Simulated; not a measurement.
Reaction (formal exchange of groups at a C–S bond): `CCSSCC` + `[F][ZnH]` → `C[CH2][Zn][F]` + `CCSS`

Computed with an electronic-structure code on PBE0-D4/def2-TZVP structures; ΔE is electronic, products minus reactants. CCSD(T)/CBS adds triple-zeta CCSD(T) − MP2 to the extrapolated MP2 energy (def2 sets, frozen cores). Functionals use def2-TZVPP. HSE06 is defined as in plane-wave codes. Scalar relativity is left out up to krypton. One conformer a species, not always the lowest.

```tsv
level	ΔE (kJ/mol)	difference from CCSD(T)/CBS
PBE-D4	-2.4	2.6
r2SCAN-D4	-2.2	2.8
r2SCAN0-D4	-1.0	4.0
HSE06-D4	-1.3	3.7
ωB97X-V	-0.9	4.1
r2SCAN	-4.3	0.7
HSE06	-6.8	-1.8
CAM-B3LYP	-8.3	-3.3
LC-ωPBE	-7.4	-2.4
MP2/def2-SVP	-3.3	1.7
MP2/def2-TZVPP	-4.3	0.7
SCS-MP2/def2-TZVPP	-4.6	0.4
HF/def2-QZVPP	-2.6	2.4
MP2/def2-QZVPP	-5.0	0.0
SCS-MP2/def2-QZVPP	-5.1	-0.1
HF/CBS(def2)	-2.7	2.3
CCSD(T)/CBS	-5.0	0
```

Largest T1 diagnostic among the species: 0.018.

Leaving LDA and LC-ωPBE aside and taking each functional with its dispersion term where it has one, the values, not all of them listed here, spread over 12.3 kJ/mol, from B2PLYP to B97M-V. LDA lies +8.4 kJ/mol from PBE without D4. From BLYP to BHLYP (50 % exact exchange), in def2-TZVPP and without D4, ΔE moves by +7.4 kJ/mol.

Wall times of runs on species here: PBE0-D4/def2-TZVP vibrational analysis (4 runs), 9.5 s to 3.1 min each. They ran on 2 to 4 threads of AMD EPYC 7R13 or Arm Neoverse V1, plus one NVIDIA H100 GPU for one of the runs. Shared hosts and GPUs; development build.
